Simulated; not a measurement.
All-electron atom: As10+ in [Ar] 3d4.75 4f0.25 (fractional occupations, a model configuration). Calculated with a radial shooting solver on a logarithmic mesh with Libxc functionals: scalar-relativistic Kohn-Sham, r2SCAN, spin-unpolarised, spherical densities, finite nucleus; meta-GGA in the generalised Kohn-Sham scheme; Fermi nuclear charge, rms radius 4.0968 fm.

Local quantities along the radius. ELF = 1/(1 + alpha^2) is the electron localisation function; alpha = (tau - tau_W)/tau_unif compares the Pauli kinetic energy density with that of the uniform gas. tau is taken from the large components.

```
   r/bohr * ELF (the largest magnitude, 1, reaches the edge; | marks zero)
 0.002236 |                                                      *
 0.002541 |                                                      *
 0.002911 |                                                      *
 0.003309 |                                                      *
 0.003761 |                                                      *
 0.004274 |                                                      *
 0.004858 |                                                      *
 0.005521 |                                                      *
 0.006275 |                                                      *
 0.007132 |                                                      *
 0.008106 |                                                      *
 0.009287 |                                                      *
  0.01056 |                                                      *
    0.012 |                                                      *
  0.01363 |                                                      *
   0.0155 |                                                      *
  0.01761 |                                                      *
  0.02002 |                                                      *
  0.02275 |                                                     *
  0.02586 |                                                     *
  0.02963 |                                                    *
  0.03367 |                                                  *
  0.03827 |                                              *
  0.04349 |                                       *
  0.04943 |                              *
  0.05618 |                      *
  0.06386 |                *
  0.07258 |               *
  0.08249 |                  *
   0.0945 |                        *
   0.1074 |                                *
   0.1221 |                                       *
   0.1387 |                                          *
   0.1577 |                                           *
   0.1792 |                                          *
   0.2037 |                                    *
   0.2315 |                         *
   0.2631 |              *
   0.3015 |          *
   0.3426 |              *
   0.3894 |                         *
   0.4426 |                                    *
    0.503 |                                         *
   0.5717 |                                           *
   0.6498 |                                          *
   0.7385 |                                      *
   0.8394 |                              *
   0.9616 |                *
    1.093 |    *
    1.242 |*
    1.412 *
    1.605 *
    1.824 *
    2.073 *
    2.356 *
    2.677 *
    3.068 *
    3.486 *
    3.963 *
```

On this mesh the ELF has minima near r = 0.073, 0.30 bohr, which separate the shells, and maxima near 0.16 (0.81), 0.57 (0.80).

Timing: the run behind this took 0.14 s of wall time on one thread of Intel Xeon Platinum 8259CL. The host was shared with other jobs.
